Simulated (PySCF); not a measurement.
One ligand Y is varied and pulled off as a radical: Zr(F)3–Y. Gas-phase values, no solvent. One relaxed conformer stands for each flexible species; it need not be the lowest. Multiplicities are imposed; where one is given, others were not computed. Strings in code marks are SMILES.

The charge on the central atom (Mulliken) from two functionals at the same geometries (TPSS-D3(BJ)/def2-SVP), both in PySCF: PBE-D3(BJ)/def2-TZVP and B3LYP-D3(BJ)/def2-TZVP. B3LYP has the VWN-RPA correlation part, as in Gaussian. 

```
species                  PBE-D3(BJ)/def2-TZVP (e)
-----------------------  ------------------------
Y = Cl ([Zr(F)3(Cl)])                        1.54
Y = NH2 ([Zr(F)3(NH2)])                      1.59
Y = CH3                                      1.53
Y = N(CH3)2                                  1.49
```

Q: What does B3LYP-D3(BJ)/def2-TZVP give for each?

A: 
- Y = Cl ([Zr(F)3(Cl)]): 1.71
- Y = NH2 ([Zr(F)3(NH2)]): 1.78
- Y = CH3: 1.70
- Y = N(CH3)2: 1.69
Over these rows, drawn at random from the members with no instability flagged (it was tested for open shells, ions and some series alone), PBE minus B3LYP-D3(BJ): mean -0.18 e, from -0.20 e to -0.17 e.
